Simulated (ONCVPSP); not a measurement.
# PBEsol ONCV dataset for rubidium (Rb), scalar-relativistic all-electron reference.

* Element: rubidium
* Generator: ONCVPSP 4.0.1
* Type: optimised norm-conserving Vanderbilt (ONCV)
* Functional: PBEsol
* Relativity: scalar-relativistic
* Frozen core: [Kr]
* Valence charge: 1
* Reference configuration: 5s1
* Partial waves: 5s: rc 3.20 bohr, ncon 4, nbas 7, qcut 2.4 1/bohr, 1 projector; p scattering state at 0.06 Ha: rc 3.25 bohr, ncon 4, nbas 7, qcut 3 1/bohr, 2 projectors, debl 1.5 Ha; d scattering state at 0.11 Ha: rc 3.50 bohr, ncon 4, nbas 7, qcut 3.2 1/bohr, 2 projectors, debl 1.2 Ha
* Local potential: polynomial inside 2.75 bohr (lpopt 4, dvloc0 0 Ha)
* Core correction: none

All-electron outer shells of the reference configuration (PBEsol, scalar-relativistic, ld1.x):

```csv
shell,level (eV),outermost node (bohr),outermost maximum (bohr)
4p,-15.98,0.64,1.42
5s,-2.22,1.79,4.43
```

Question: Does this generation succeed?

Answer: No. ONCVPSP 4.0.1 stopped with "optimize: ERROR ps0norm > uunorm, code will stop": the continuity conditions at rc already need more norm inside rc than the all-electron wave has, so norm conservation cannot be met. It happened in the s channel.

Run time: the ONCVPSP run behind this lasted 0.32 s of wall time on one thread (processor not recorded).
